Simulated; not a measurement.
Es14+, 85 electrons, occupied as [Hg] 5f4 6p1.

All-electron calculation, Dirac Kohn-Sham, LB94 model potential, spin-unpolarised, spherical densities, finite nucleus; open shells fill j = l - 1/2 first; Fermi nuclear charge, rms radius 5.85 fm (estimated from 0.836 A^(1/3) + 0.57 fm). Program: a radial shooting solver on a logarithmic mesh with Libxc functionals.

Energy parts (eV):
| part | energy |
|---|---|
| kinetic | 1183026.39 |
| electron-nucleus | -2409294.81 |
| Hartree | 318125.53 |
(The LB94 potential has no energy functional, so no total or exchange-correlation energy is given.)

Orbitals (lengths in bohr, moments of r in powers of bohr; r(max) is where P^2 peaks):
| orbital | occ. | eigenvalue (eV) | r(max) | <1/r> | <r^2> | small-component weight |
|---|---|---|---|---|---|---|
| 1s1/2 | 2 | -139274.8 | 0.007060 | 140.7 | 0.0002110 | 1.52e-01 |
| 2s1/2 | 2 | -27011.05 | 0.04320 | 36.24 | 0.003065 | 3.63e-02 |
| 2p1/2 | 2 | -26181.37 | 0.03005 | 36.35 | 0.002067 | 3.66e-02 |
| 2p3/2 | 4 | -20592.94 | 0.03998 | 24.87 | 0.003222 | 2.99e-02 |
| 3s1/2 | 2 | -7187.739 | 0.1225 | 13.05 | 0.01990 | 1.26e-02 |
| 3p1/2 | 2 | -6794.974 | 0.1127 | 13.00 | 0.01769 | 1.26e-02 |
| 3p3/2 | 4 | -5483.742 | 0.1322 | 9.956 | 0.02369 | 1.06e-02 |
| 3d3/2 | 4 | -4856.222 | 0.1010 | 9.863 | 0.01761 | 1.05e-02 |
| 3d5/2 | 6 | -4602.173 | 0.1061 | 9.300 | 0.01919 | 1.01e-02 |
| 4s1/2 | 2 | -2108.841 | 0.2719 | 5.594 | 0.09105 | 4.69e-03 |
| 4p1/2 | 2 | -1925.622 | 0.2668 | 5.502 | 0.08972 | 4.61e-03 |
| 4p3/2 | 4 | -1572.456 | 0.3039 | 4.454 | 0.1154 | 3.84e-03 |
| 4d3/2 | 4 | -1279.496 | 0.2906 | 4.289 | 0.1125 | 3.63e-03 |
| 4d5/2 | 6 | -1216.264 | 0.3009 | 4.090 | 0.1203 | 3.46e-03 |
| 4f5/2 | 6 | -831.2511 | 0.2509 | 3.860 | 0.1088 | 3.13e-03 |
| 4f7/2 | 8 | -813.6520 | 0.2554 | 3.785 | 0.1124 | 3.06e-03 |
| 5s1/2 | 2 | -687.9115 | 0.5507 | 2.576 | 0.3665 | 1.67e-03 |
| 5p1/2 | 2 | -611.7969 | 0.5612 | 2.474 | 0.3885 | 1.58e-03 |
| 5p3/2 | 4 | -517.1749 | 0.6344 | 2.069 | 0.4960 | 1.28e-03 |
| 5d3/2 | 4 | -403.4527 | 0.6692 | 1.876 | 0.5802 | 1.09e-03 |
| 5d5/2 | 6 | -388.8104 | 0.6911 | 1.800 | 0.6181 | 1.03e-03 |
| 5f5/2 | 4 | -257.7528 | 0.7789 | 1.471 | 0.8721 | 7.26e-04 |
| 5f7/2 | 0 | -254.8597 | 0.7904 | 1.447 | 0.8956 | 7.08e-04 |
| 6s1/2 | 2 | -296.2636 | 1.083 | 1.245 | 1.370 | 5.70e-04 |
| 6p1/2 | 1 | -267.5846 | 1.136 | 1.175 | 1.520 | 5.23e-04 |
| 6p3/2 | 0 | -241.0458 | 1.267 | 1.034 | 1.854 | 4.49e-04 |

The highest occupied level is 5f5/2 at -257.75 eV. Summed over all electrons, <r^2> = 21.20 bohr^2, which gives a Langevin (diamagnetic) susceptibility term of -16.8 x 10^-6 cm^3/mol. For comparison, the ionisation energy in NIST's Atomic Spectra Database is 270 eV (theoretical). In exact Kohn-Sham theory the highest level is minus the ionisation energy, but local and semilocal functionals leave it too shallow, through self-interaction and a potential that decays too fast; potentials with the right tail come closer.

Beside tabulated values, note that spin-unpolarised runs miss the spin-polarisation part of the exchange energy of open shells.

The calculation behind this took 0.23 s of wall time on one thread (processor not recorded).
